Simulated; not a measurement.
All-electron atom: Am XL in [Kr] 4d10 4f10.

All-electron calculation, Dirac Kohn-Sham, relativistic LDA (MacDonald-Vosko exchange, VWN5 correlation), spin-unpolarised, spherical densities, finite nucleus; open shells fill j = l - 1/2 first; Fermi nuclear charge, rms radius 5.9048 fm. Program: a radial shooting solver on a logarithmic mesh with Libxc functionals.

Energy parts (hartree):
| part | energy |
|---|---|
| total | -29570.4170 |
| kinetic | 36781.2427 |
| electron-nucleus | -73821.7980 |
| Hartree | 7828.1715 |
| exchange-correlation | -358.0332 |

Orbitals (lengths in bohr, moments of r in powers of bohr):
orbital,occ.,eigenvalue (hartree),<1/r>,<r^2>,small-component weight
1s1/2,2,-4613.439,129.0,0.0002416,1.36e-01
2s1/2,2,-915.9107,32.88,0.003534,3.23e-02
2p1/2,2,-887.4477,32.86,0.002414,3.25e-02
2p3/2,4,-724.8345,23.58,0.003571,2.72e-02
3s1/2,2,-272.1263,11.97,0.02273,1.12e-02
3p1/2,2,-258.9611,11.89,0.02030,1.12e-02
3p3/2,4,-220.8791,9.429,0.02626,9.63e-03
3d3/2,4,-199.9607,9.337,0.01956,9.53e-03
3d5/2,6,-192.2993,8.854,0.02113,9.14e-03
4s1/2,2,-105.9533,5.286,0.1001,4.35e-03
4p1/2,2,-99.90704,5.192,0.09855,4.27e-03
4p3/2,4,-89.08579,4.351,0.1215,3.70e-03
4d3/2,4,-79.45943,4.206,0.1164,3.52e-03
4d5/2,6,-77.39394,4.040,0.1230,3.38e-03
4f5/2,6,-64.94676,3.834,0.1061,3.08e-03
4f7/2,4,-64.35053,3.773,0.1088,3.03e-03
5s1/2,0,-54.75332,2.744,0.3353,1.96e-03
5p1/2,0,-52.00561,2.678,0.3439,1.90e-03
5p3/2,0,-48.06770,2.370,0.4017,1.73e-03

The highest occupied level is 4f7/2 at -1751.1 eV. For comparison, the ionisation energy in NIST's Atomic Spectra Database is 1730 eV (theoretical). In exact Kohn-Sham theory the highest level is minus the ionisation energy; the functional's error, spin-orbit coupling or QED terms that a run lacks, the filling of open shells and the uncertainty of a tabulated value can all part the two. The electron density at the nucleus is 7.72e+06 e/bohr^3. The density falls to 0.001 e/bohr^3 at r = 0.99 bohr.

Beside tabulated values, note that spin-unpolarised runs miss the spin-polarisation part of the exchange energy of open shells.

Time and hardware: the calculation behind this took 0.12 s of wall time on one thread (processor not recorded).
